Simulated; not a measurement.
Reaction (cleavage of the B–Sn bond): `[BH2][SnH2][CH3]` + `N=CO` → `BN=CO` + `[CH3][SnH3]`

Calculated with an electronic-structure code (gas phase, PBE0-D4/def2-TZVP geometries, no zero-point term in ΔE). CBS: MP2 limit from def2 TZ/QZ plus the TZ coupled-cluster correction, frozen cores. This one scheme is used for every species. Functionals use def2-TZVPP. B3LYP here is the variant with VWN-RPA as its local correlation; programs differ in this. def2 core potentials past Kr. For Sn outer-core shells are correlated without core-valence functions, which leaves a few kJ/mol of doubt a bond. Each species was taken in one conformer, which may not be the lowest.

`[BH2][SnH2][CH3]`:

Cartesian coordinates in Å:
```
B -0.885 1.471 1.185
Sn 0.507 -0.178 0.555
C 0.142 -0.913 -1.427
H -1.697 1.927 0.437
H -0.826 1.923 2.290
H 0.402 -1.495 1.650
H 2.127 0.384 0.631
H -0.867 -1.321 -1.494
H 0.241 -0.102 -2.149
H 0.857 -1.697 -1.677
```

`N=CO`:

```xyz
6

N    -1.029    0.054   -0.117
C     0.226    0.073   -0.199
O     1.010   -0.317    0.810
H    -1.460    0.384   -0.974
H     0.831    0.392   -1.051
H     0.421   -0.586    1.531
```

`BN=CO`:

Cartesian coordinates in Å:
```
B -0.032 -0.462 -1.477
N -0.201 -0.007 -0.205
C -0.394 0.415 0.943
O 0.527 0.460 1.920
H 0.325 0.302 -2.329
H -0.231 -1.620 -1.716
H -1.349 0.804 1.295
H 1.356 0.108 1.568
```

`[CH3][SnH3]`:

```xyz
8

C     0.638    0.746    0.600
Sn   -0.548   -0.642   -0.516
H     1.663    0.740    0.231
H     0.639    0.471    1.655
H     0.230    1.752    0.497
H    -0.547   -0.217   -2.172
H     0.084   -2.221   -0.350
H    -2.159   -0.630    0.055
```

Question: Is it downhill or uphill in electronic energy at CCSD(T)/CBS, and by how much? (Best estimate.)

Answer: The calculation gave: Downhill: ΔE = -27.7 kcal/mol.

Question: What do these levels give: BLYP-D4, B97M-V, B3LYP-D4, BHLYP-D4, ωB97X-V, B2PLYP, BLYP, B3LYP, HF/def2-SVP, HF/def2-QZVPP, MP2/def2-QZVPP, HF/CBS(def2)? (An estimate is asked.)

Answer: the program gave: BLYP-D4 -33.4, B97M-V -33.4, B3LYP-D4 -32.4, BHLYP-D4 -30.7, ωB97X-V -29.4, B2PLYP -31.2, BLYP -33.5, B3LYP -32.6, HF/def2-SVP -30.7, HF/def2-QZVPP -27.6, MP2/def2-QZVPP -28.7, HF/CBS(def2) -27.6 kcal/mol.

Largest T1 diagnostic among the species: 0.015.

Leaving LDA and LC-ωPBE aside and taking each functional with its dispersion term where it has one, the values spread over 4.0 kcal/mol, from B97M-V to ωB97X-V. LDA lies −4.3 kcal/mol from PBE without D4. From BLYP to BHLYP (50 % exact exchange), in def2-TZVPP and without D4, ΔE moves by +2.3 kcal/mol.

Wall times of runs on species here (6 to 10 atoms): BLYP-D4/def2-TZVPP single point (4 runs), 0.75 to 3 s each; BHLYP-D4/def2-TZVPP single point (4 runs), 0.9 to 3.6 s each; LC-wPBE/def2-TZVPP single point (3 runs), 0.9 to 3.3 s each; B97M-V/def2-TZVPP single point (4 runs), 2.5 to 13 s each; CCSD(T)/def2-TZVPP single point (4 runs), 8 s to 1.9 min each; CCSD(T)/def2-QZVPP single point, 9.2 min. They ran on 2 threads of various Arm Neoverse processors (where recorded). Some hosts were shared with other jobs. The program was a development build.
